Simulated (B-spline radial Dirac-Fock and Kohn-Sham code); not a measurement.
Binding energies of Mt

System: neutral meitnerium in the configuration [Rn] 5f14 6d9 (an excited configuration); nuclear rms radius 6.0196 fm (A = 277).

Level of theory: relaxed Dirac-Fock hole states (ΔSCF) with Breit and QED corrections and a finite nucleus; a radial atomic solver. The model has no electron correlation. Energies are counted from the vacuum level. Subshells whose hole state is unreliable or did not converge are left out.

All terms are in eV, carry their sign (relaxation lowers the binding energy) and add up to the binding energy; ⟨r⟩ is the mean radius of the orbital in the initial state.

```tsv
subshell	−ε (Koopmans)	relaxation	Breit	self-energy	vacuum polarisation	binding energy	⟨r⟩ (bohr)
K (1s)	178803.2	-129.01	-888.26	-714.30	237.24	177308.8	0.010
L1 (2s)	36067.5	-77.95	-122.21	-133.65	44.48	35778.2	0.042
L2 (2p1/2)	35017.7	-85.65	-203.97	-26.21	9.77	34711.6	0.033
L3 (2p3/2)	25715.2	-74.53	-90.47	-12.04	-1.20	25537.0	0.046
M1 (3s)	9686.1	-46.78	-26.15	-31.05	10.73	9592.9	0.112
M2 (3p1/2)	9191.5	-49.04	-43.56	-7.05	2.70	9094.6	0.104
M3 (3p3/2)	6940.4	-42.95	-18.10	-3.54	-0.38	6875.4	0.127
M4 (3d3/2)	6182.3	-47.47	-17.64	1.57	-0.42	6118.4	0.108
M5 (3d5/2)	5786.6	-45.69	-11.76	0.65	-0.38	5729.4	0.115
N1 (4s)	2770.2	-25.31	-6.69	-8.80	3.07	2732.4	0.241
N2 (4p1/2)	2531.9	-25.76	-11.24	-1.86	0.76	2493.8	0.237
N3 (4p3/2)	1891.7	-22.54	-3.91	-0.91	-0.13	1864.2	0.278
N4 (4d3/2)	1522.2	-23.21	-3.39	0.48	-0.13	1495.9	0.270
N5 (4d5/2)	1415.2	-22.36	-1.87	0.23	-0.12	1391.1	0.281
N6 (4f5/2)	929.9	-23.97	-0.57	0.49	-0.10	905.8	0.261
N7 (4f7/2)	899.2	-23.52	0.12	0.37	-0.10	876.1	0.266
O1 (5s)	712.4	-12.98	-1.71	-2.52	0.88	696.1	0.483
O2 (5p1/2)	606.6	-12.72	-2.84	-0.49	0.21	590.7	0.492
O3 (5p3/2)	429.4	-10.81	-0.77	-0.22	-0.04	417.6	0.574
O4 (5d3/2)	273.4	-10.09	-0.53	0.13	-0.04	262.9	0.613
O6 (5f5/2)	62.69	-8.03	0.14	0.09	-0.02	54.87	0.767
O7 (5f7/2)	57.50	-7.78	0.25	0.07	-0.02	50.02	0.785
P1 (6s)	125.5	-5.17	-0.34	-0.60	0.21	119.6	1.019
P2 (6p1/2)	87.76	-4.64	-0.53	-0.11	0.05	82.52	1.097
P3 (6p3/2)	51.97	-3.20	-0.08	-0.04	-0.01	48.65	1.343
P4,5 (6d)	7.97	-1.54	0.00	0.01	0.00	6.43	2.155
```

For the deepest level, K (1s), the Breit terms make up -0.501 % of the binding energy, QED -0.269 % and orbital relaxation -0.073 %.

Values without a named source are computed, but for edge energies of neutral atoms, which are taken from tables.
